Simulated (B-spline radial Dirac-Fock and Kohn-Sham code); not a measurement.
## Kohn-Sham estimates against Dirac-Fock for the levels of Bh⁺

System: Bh⁺, 1s2 2s2 2p6 3s2 3p6 3d10 4s2 4p6 4d10 4f14 5s2 5p6 5d10 5f14 6s2 6p6 6d4 7s2 (predicted ground configuration).

The density-functional columns are spherical, spin-unpolarised Dirac-Kohn-Sham results without Breit or QED terms: −ε is minus the orbital energy of the initial state and ΔSCF the difference of two total energies. The reference in the last column comes from Dirac-Fock energy differences between relaxed states, corrected for Breit and QED terms. All numbers are from a radial atomic solver, in eV; a selection of levels is shown. For the 1s level of heavy atoms much of the gap between ΔSCF and the reference is the Breit and QED part, -1273.0 eV here; for other levels the error of the functional can be larger.

```
     level    PBE −ε  PBE ΔSCF    LDA −ε  LDA ΔSCF  Dirac-Fock
    K (1s)  169256.4  170273.5  169136.9  170149.1    168852.7
   L1 (2s)   33642.5   33840.8   33620.6   33819.2     33794.7
L2 (2p1/2)   32702.4   32972.0   32690.1   32959.8     32749.4
L3 (2p3/2)   24311.9   24494.1   24308.7   24491.1     24466.8
   M1 (3s)    8896.2    8954.5    8890.2    8948.7      9024.7
M2 (3p1/2)    8444.0    8508.8    8441.0    8506.0      8540.7
M3 (3p3/2)    6436.9    6487.6    6436.2    6487.0      6545.2
M4 (3d3/2)    5727.9    5790.4    5728.0    5790.6      5810.1
M5 (3d5/2)    5365.6    5423.9    5365.8    5424.2      5453.3
   N1 (4s)    2474.2    2498.6    2471.7    2496.1      2554.3
N2 (4p1/2)    2256.9    2281.8    2255.7    2280.6      2324.2
N3 (4p3/2)    1695.9    1716.9    1695.1    1716.2      1762.2
N4 (4d3/2)    1356.0    1377.6    1355.9    1377.6      1406.5
N5 (4d5/2)    1261.1    1281.9    1261.1    1281.9      1311.3
N6 (4f5/2)     813.9     836.5     814.3     837.0       842.3
N7 (4f7/2)     786.5     808.7     787.0     809.2       815.6
   O1 (5s)     613.1     625.2     613.3     625.4       648.5
O2 (5p1/2)     518.9     530.8     519.4     531.4       548.0
O3 (5p3/2)     364.7     375.3     364.4     375.0       396.2
O4 (5d3/2)     227.3     237.4     227.2     237.4       248.6
O5 (5d5/2)     204.9     214.8     204.8     214.6       226.2
O6 (5f5/2)     47.50     56.08     47.64     56.23       54.37
O7 (5f7/2)     43.42     51.85     43.54     52.00       50.38
   P1 (6s)     106.2     113.6     106.6     114.0       118.8
P2 (6p1/2)     75.11     82.05     75.54     82.53       83.26
P3 (6p3/2)     47.31     53.45     47.60     53.77       54.39
 P4,5 (6d)     13.04     17.86     13.32     18.17       16.60
   Q1 (7s)     14.95     18.82     15.21     19.12       16.69
```

Problem. Order the estimates of the K (1s) level by their distance from the Dirac-Fock value, nearest first.
A. PBE −ε
B. PBE ΔSCF
C. LDA −ε
D. LDA ΔSCF

Solution. C (284.2 eV), A (403.7 eV), D (1296.4 eV), B (1420.8 eV).

An eigenvalue near the reference for a deep level is a cancellation of errors: it lacks relaxation, carries self-interaction and omits Breit and QED terms.

Values without a named source are computed, but for edge energies of neutral atoms, which are taken from tables.
